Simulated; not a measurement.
Reactions of `O[Si]([SiH3])(Cl)Br`.

Isolated molecules relaxed with PBE0-D4/def2-TZVP; ΔE leaves out vibrations. CBS: MP2 limit from def2 TZ/QZ plus the TZ coupled-cluster correction, frozen cores. This one scheme is used for every species, atoms too. Functionals use def2-TZVPP. Open shells (•) are unrestricted, without spin–orbit coupling. Spin–orbit coupling would lower the free atoms: clearly for Br. For As, Br, Se outer-core shells are correlated without core-valence functions, so the limit isn't a true one: a few kJ/mol of doubt a bond, and 10 to 20 or more in all where bonds break to atoms. Scalar relativity is left out up to krypton. Each species was taken in one conformer, which may not be the lowest.

| reaction | B2PLYP (kJ/mol) | CCSD/CBS(def2) (kJ/mol) |
| --- | --- | --- |
| `O[Si]([SiH3])(Cl)Br` + H₂S → `O[Si]([SiH3])(S)Cl` + HBr | 37 | 40 |
| `O[Si]([SiH3])(Cl)Br` + NH₃ → `N[Si](O)(Cl)Br` + SiH₄ | -70 | -69 |
| `O[Si]([SiH3])(Cl)Br` + H₂ → `O[SiH]([SiH3])Cl` + HBr | 80 | 83 |
| `O[Si]([SiH3])(Cl)Br` + CH₄ → `C[Si](O)([SiH3])Cl` + HBr | 103 | 102 |
| `O[Si]([SiH3])(Cl)Br` + HCl → `O[Si]([SiH3])(Cl)Cl` + HBr | -6 | -2 |
| `O[Si]([SiH3])(Cl)Br` + `C[AsH][SiH3]` → `[SiH3]C[AsH][SiH3]` + `O[SiH](Cl)Br` | 1 | -1 |
| `O[Si]([SiH3])(Cl)Br` + `CC[SeH]` → `CC[Se][SiH3]` + `O[SiH](Cl)Br` | -59 | -60 |
| `O[Si]([SiH3])(Cl)Br` → `O[Si]Cl` + `[SiH3]Br` | 128 | 141 |
| `O[Si]([SiH3])(Cl)Br` + H₂O → `O[Si](O)([SiH3])Br` + HCl | -10 | -5 |
| `O[Si]([SiH3])(Cl)Br` → Br• + `O[Si]([SiH3])Cl`• | 395 | 415 |

(1) Give the CCSD(T)/CBS values in the same order. (Estimate.)

Largest T1 diagnostic: 0.015, for `O[Si]([SiH3])Cl`•.

Answers

(1) The program gave: 38, -66, 88, 103, -2, 0, -60, 144, -4, 425 kJ/mol.

Wall-clock times of runs on species here (2 to 13 atoms): PBE0-D4/def2-TZVPP single point (23 runs), 0.05 to 13 s each on 2 to 4 threads; PBE0-D4/def2-TZVP vibrational analysis (22 runs), 0.15 s to 4.7 min each on 2 to 4 threads, plus one NVIDIA H100 GPU for one of the runs. They ran on various AMD EPYC, Arm Neoverse and Intel Xeon processors (where recorded). Some hosts and some GPUs were shared, and the program was a development build.
